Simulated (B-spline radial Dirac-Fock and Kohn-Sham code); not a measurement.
**Relativistic shifts of the levels of Cm³⁺**

System: the Cm³⁺ ion, 1s2 2s2 2p6 3s2 3p6 3d10 4s2 4p6 4d10 4f14 5s2 5p6 5d10 5f7 6s2 6p6.

Both columns are ΔSCF binding energies of the configuration average from a radial B-spline solver: non-relativistic Hartree-Fock with a point nucleus, and Dirac-Fock with a finite nucleus and the Coulomb interaction alone, averaged over the two j levels with weights 2j+1.

```tsv
shell	Hartree-Fock (eV)	Dirac-Fock (eV)	shift (eV)	shift (%)
1s	110400.4	129120.0	+18719.62	+16.96
2s	19479.5	24687.9	+5208.38	+26.74
2p	18848.1	20650.6	+1802.44	+9.56
3s	5056.0	6406.0	+1350.00	+26.70
3p	4745.2	5265.3	+520.11	+10.96
3d	4170.6	4140.2	-30.31	-0.73
4s	1358.7	1732.5	+373.81	+27.51
4p	1211.9	1350.2	+138.35	+11.42
4d	939.4	927.7	-11.73	-1.25
4f	559.1	514.4	-44.75	-8.00
5s	331.8	425.3	+93.54	+28.19
5p	271.3	301.2	+29.93	+11.03
5d	163.6	157.1	-6.49	-3.97
5f	43.35	34.91	-8.44	-19.47
6s	71.29	89.26	+17.96	+25.19
6p	51.73	55.94	+4.21	+8.14
```

Relativity binds 1s, 2s, 2p, 3s, 3p, 4s, 4p, 5s, 5p, 6s, 6p more strongly, among those listed most of all 5s in relative terms, and 3d, 4d, 4f, 5d, 5f more weakly, because the contracted s and p shells screen the nucleus better.

Values without a named source are computed, but for edge energies of neutral atoms, which are taken from tables.
